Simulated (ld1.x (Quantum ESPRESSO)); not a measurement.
# Th (Z = 90): excitation energies, all-electron against TM

Th, norm-conserving Troullier–Martins (Kleinman–Bylander form), made with ld1.x (Quantum ESPRESSO) 7.5 (PBE, scalar-relativistic). Core [Rn], reference 5f0 6d2 7s2 7p0. Waves: 7p (bound, empty): rc 3.45 bohr; 6d (bound): rc 3.15 bohr; 5f (bound, empty): rc 2.00 bohr; 7s (bound): rc 2.95 bohr. Local part: the s channel. Core correction: none.

Energies are relative to the spin-unpolarised reference configuration 5f0 6d2 7s2 7p0; without spin polarisation the order of configurations can differ from experiment.

```
valence configuration  charge  ΔE all-electron (eV)  error AE − PS (meV)
      5f0 6d2 7s1 7p0      +1                 6.886                 +0.4
      5f0 6d2 7s0 7p0      +2                19.069                  +61
      5f0 6d1 7s0 7p0      +3                37.887                 +162
  5f0 6d2.5 7s1.5 7p0       0                 0.686                 +4.1
      5f0 6d2 7s0 7p1      +1                10.900                  +16
```

Question: What are ΔE and the potential's error for 5f0 6d2 7s1 7p1?

Answer: ΔE = 3.258 eV all-electron; the error (AE − PS) is +1.1 meV.

Question: What are ΔE and the potential's error for 5f1 6d2 7s0 7p0?

Answer: ΔE = 7.956 eV all-electron; the error (AE − PS) is +1004 meV.

Levels in the configuration 5f0 6d2 7s0 7p1:

```csv
level,all-electron (eV),pseudo (eV)
6d,-9.604,-9.599
7p,-6.132,-6.127
```

Cost: the run behind this took 2.3 s of wall time on one thread (processor not recorded).
